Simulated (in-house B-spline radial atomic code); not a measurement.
Radial electron density of Fr IV (Fr3+), [Xe] 4f14 5d10 6s2 (6p1/2)2 (6p3/2)2. Level of theory: Dirac-Hartree-Fock, average of the jj configuration, Fermi nucleus of rms radius 5.6951 fm; calculated with a radial B-spline atomic code at the basis-set limit.

Columns: r (bohr), 4πr²n(r) (electrons per bohr), bar.

```
0.000358    3.797 #
0.000446    5.302 #
0.000557    7.383 ##
0.000695     10.2 ###
0.000867    13.98 ####
 0.00108    18.97 #####
 0.00135     25.6 #######
 0.00168    33.93 #########
  0.0021    44.56 ############
 0.00262    57.32 ###############
 0.00327    72.13 ###################
 0.00408    88.25 #######################
 0.00509    104.3 ############################
 0.00634    118.3 ###############################
 0.00792      128 ##################################
 0.00987    131.2 ###################################
  0.0123    127.6 ##################################
  0.0154    120.2 ################################
  0.0192    115.4 ###############################
  0.0239    120.2 ################################
  0.0298    136.8 ####################################
  0.0372    157.4 ##########################################
  0.0464      166 ############################################
  0.0579    154.3 #########################################
  0.0723    135.8 ####################################
  0.0902    135.9 ####################################
   0.113    154.4 #########################################
    0.14    154.9 #########################################
   0.175    121.5 ################################
   0.218    94.43 #########################
   0.273    103.4 ###########################
    0.34    109.8 #############################
   0.424    81.78 ######################
   0.529    47.66 #############
    0.66    34.23 #########
   0.824    29.33 ########
    1.03    20.38 #####
    1.28    11.93 ###
     1.6    7.209 ##
       2    4.451 #
    2.49    2.193 #
    3.11   0.7043 
    3.87   0.1366 
    4.83  0.01352 
    6.03 0.0005937 
    7.52 9.734e-06
```

On this grid the curve has 4 maxima, near 0.00987, 0.0464, 0.14, 0.34 bohr.

The 6p1/2 radial function P(r) = rR(r), positive near the nucleus, with its small component Q(r) (sign convention: Q ≈ (P' + κP/r)/2c):

| r (bohr) | P | Q |
| --- | --- | --- |
| 0.00023 | 0.001652 | 0.00486 |
| 0.000358 | 0.002563 | 0.006843 |
| 0.000557 | 0.003879 | 0.009547 |
| 0.000867 | 0.005875 | 0.0132 |
| 0.00135 | 0.009026 | 0.01802 |
| 0.0021 | 0.01416 | 0.02414 |
| 0.00327 | 0.02275 | 0.03142 |
| 0.00509 | 0.0371 | 0.03904 |
| 0.00792 | 0.06021 | 0.04493 |
| 0.0123 | 0.09355 | 0.04525 |
| 0.0192 | 0.1309 | 0.03487 |
| 0.0298 | 0.1428 | 0.01175 |
| 0.0464 | 0.07403 | -0.01596 |
| 0.0723 | -0.0962 | -0.02556 |
| 0.113 | -0.2002 | -0.003475 |
| 0.175 | 0.02627 | 0.01798 |
| 0.273 | 0.2894 | 0.003612 |
| 0.424 | -0.08059 | -0.01253 |
| 0.66 | -0.4404 | -0.000993 |
| 1.03 | 0.1827 | 0.007907 |
| 1.6 | 0.8298 | 0.002969 |
| 2.49 | 0.5974 | -0.0008407 |
| 3.87 | 0.1415 | -0.0004952 |
| 6.03 | 0.007627 | -3.572e-05 |

Time and hardware: the calculation behind this took 1.6 s on one thread (processor not recorded).
